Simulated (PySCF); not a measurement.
Isomers of C6H7FO2, mass 130.043 u with the commonest isotopes. Method: PBE0/def2-SVPD in PySCF (dipole) on a GFN2-xTB geometry, gas phase. One conformer each, none proved a minimum here; rigid rotors.

Question: Order these by rotational constant C, largest first.
A. `[CH3:1][O:2][C:3]1=[C:4]([F:5])[CH2:6][CH2:7][C:8]1=[O:9]` with C1–O2–C3–C4 0°
B. `[CH2:1]=[CH:2]/[C:3]([C:4](=[O:5])[OH:6])=[C:7](/[CH3:8])[F:9]` with C1–C2–C3–C4 0°, C2–C3–C4–O5 -40°, C3–C4–O6–H -178°
C. `[F:1][CH2:2][O:3][C:4]1=[CH:5][CH2:6][CH:7]=[CH:8][O:9]1` with F1–C2–O3–C4 180°, C2–O3–C4–C5 180°

Answer: A (962.7 MHz), B (928.1 MHz), C (779.4 MHz).

Question: Order these by rotational constant A, smallest first.
A. `[O:1]=[C:2]1[CH2:3][CH:4]=[CH:5][O:6][C@@H:7]1[CH2:8][F:9]` with O6–C7–C8–F9 93°, O1–C2–C3–C4 -151°, C2–C3–C4–C5 -6°, C4–C5–O6–C7 -14°, C5–O6–C7–C8 165°
B. `[CH3:1][O:2][C:3]1=[C:4]([F:5])[CH2:6][CH2:7][C:8]1=[O:9]` with C1–O2–C3–C4 0°
C. `[F:1][CH2:2][O:3][C:4]1=[CH:5][CH2:6][CH:7]=[CH:8][O:9]1` with F1–C2–O3–C4 180°, C2–O3–C4–C5 180°
D. `[CH2:1]=[CH:2]/[C:3]([C:4](=[O:5])[OH:6])=[C:7](/[CH3:8])[F:9]` with C1–C2–C3–C4 0°, C2–C3–C4–O5 -40°, C3–C4–O6–H -178°

Answer: D (2037 MHz), B (2221 MHz), A (2645 MHz), C (4816 MHz).

Question: Order these by out-of-plane moment Σ m c² = (Ia + Ib − Ic)/2, largest first.
A. `[O:1]=[C:2]1[CH2:3][CH:4]=[CH:5][O:6][C@@H:7]1[CH2:8][F:9]` with O6–C7–C8–F9 93°, O1–C2–C3–C4 -151°, C2–C3–C4–C5 -6°, C4–C5–O6–C7 -14°, C5–O6–C7–C8 165°
B. `[CH2:1]=[CH:2]/[C:3]([C:4](=[O:5])[OH:6])=[C:7](/[CH3:8])[F:9]` with C1–C2–C3–C4 0°, C2–C3–C4–O5 -40°, C3–C4–O6–H -178°
C. `[CH3:1][O:2][C:3]1=[C:4]([F:5])[CH2:6][CH2:7][C:8]1=[O:9]` with C1–O2–C3–C4 0°
D. `[F:1][CH2:2][O:3][C:4]1=[CH:5][CH2:6][CH:7]=[CH:8][O:9]1` with F1–C2–O3–C4 180°, C2–O3–C4–C5 180°

Answer: A (19.06 u·Å²), B (17.75 u·Å²), C (4.71 u·Å²), D (3.21 u·Å²).

| SMILES | point group | Ia (u·Å²) | Ib (u·Å²) | Ic (u·Å²) | κ | μa (D) | μb (D) | μc (D) |
| --- | --- | --- | --- | --- | --- | --- | --- | --- |
| C=C/C(C(=O)O)=C(/C)F | C1 | 248.09 | 331.97 | 544.55 | 0.07 | 1.30 | 1.80 | 0.74 |
| COC1=C(F)CCC1=O | Cs | 227.54 | 306.84 | 524.95 | 0.09 | 1.43 | 3.27 | 0.00 |
| FCOC1=CCC=CO1 | Cs | 104.95 | 549.88 | 648.40 | -0.93 | 2.47 | 1.43 | 0.00 |
| O=C1CC=CO[C@@H]1CF | C1 | 191.09 | 377.27 | 530.25 | -0.54 | 2.74 | 0.81 | 0.55 |

Timing: 4 timed runs behind this (TDDFT PBE0/def2-SVPD; inputs of 16 atoms) took 45 s to 1.7 min of wall time each, on one thread of Arm Neoverse N1 or Arm Neoverse V1. The hosts were shared with other jobs, which can slow a run.
